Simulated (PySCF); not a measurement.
Isomers of C4H6F2OS, one GFN2-xTB conformer each. Single-point energies are computed at B3LYP/def2-SVPD (PySCF, gas phase, no added dispersion term), electronic only.

```
              SMILES  GFN2-xTB relative energy (kcal/mol)
C[S@@](=O)/C=C/C(F)F                                  0.0
   C=C[S@](=O)CC(F)F                                  1.6
```

Conformers: `[CH3:1][S@@:2](=[O:3])/[CH:4]=[CH:5]/[CH:6]([F:7])[F:8]` with C1–S2–C4–C5 -114°, C4–C5–C6–F7 0°; `[CH2:1]=[CH:2][S@:3](=[O:4])[CH2:5][CH:6]([F:7])[F:8]` with C1–C2–S3–O4 -3°, C2–S3–C5–C6 168°, S3–C5–C6–F7 -172°.

Question: What does B3LYP/def2-SVPD give for the same structures?

Answer: 
| SMILES | B3LYP/def2-SVPD E (Eh) | B3LYP/def2-SVPD (kcal/mol) | GFN2-xTB (kcal/mol) | point group |
| --- | --- | --- | --- | --- |
| C[S@@](=O)/C=C/C(F)F | -828.66138 | 0.0 | 0.0 | C1 |
| C=C[S@](=O)CC(F)F | -828.65815 | 2.0 | 1.6 | C1 |

Both levels put the same isomer lowest. Neighbours under 2.5 kcal/mol apart (C[S@@](=O)/C=C/C(F)F and C=C[S@](=O)CC(F)F) can change places with a better method, another conformer or zero-point energy.

Question: Which frontier levels, dipoles and rotational constants go with these structures?

Answer: 
```tsv
SMILES	HOMO (eV, B3LYP/def2-SVPD)	LUMO (eV)	dipole (D)	A, B, C (MHz)
C[S@@](=O)/C=C/C(F)F	-7.05	-1.39	3.55	3845, 777.7, 691.7
C=C[S@](=O)CC(F)F	-7.17	-1.21	3.76	3725, 901.4, 845.7
```

Question: As an exercise, what shares would exp(−E/RT) give at 298.15 K from these electronic energies alone (no entropy, no degeneracies)?

Answer: RT = 0.592 kcal/mol: C[S@@](=O)/C=C/C(F)F 96.8 %, C=C[S@](=O)CC(F)F 3.2 %.

Of two timed runs behind this (TDDFT B3LYP/def2-SVPD; inputs of 14 atoms), the shorter needed 19 s of wall time and the longer 40 s, on one thread of Arm Neoverse V1 (where recorded). Some hosts were shared with other jobs.
